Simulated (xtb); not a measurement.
O2Ti, triplet, geometry from GFN2-xTB (such geometries of metal compounds can be far from the true shape) (the multiplicity is a formal guess).

Here is a job for xtb.
```
$ xtb mol.xyz --gfn 2 --uhf 2 --etemp 3000 --json

# file mol.xyz
3

Ti     0.08713546     0.01667738     0.10503988
O      1.09419603     0.19006438    -1.18532302
O     -1.33381854    -0.23592717     0.89646335
```

**Question.** What does this run give for the dipole moment, total energy (a free energy at this electronic temperature), partial charges in atom order?

**Answer.** 
```json
{
 "dipole_moment": "2.35 D",
 "total energy (a free energy at this electronic temperature)": "-9.584452 Ha",
 "partial_charges_in_atom_order": "Ti1 1.01, O2 -0.50, O3 -0.50"
}
```
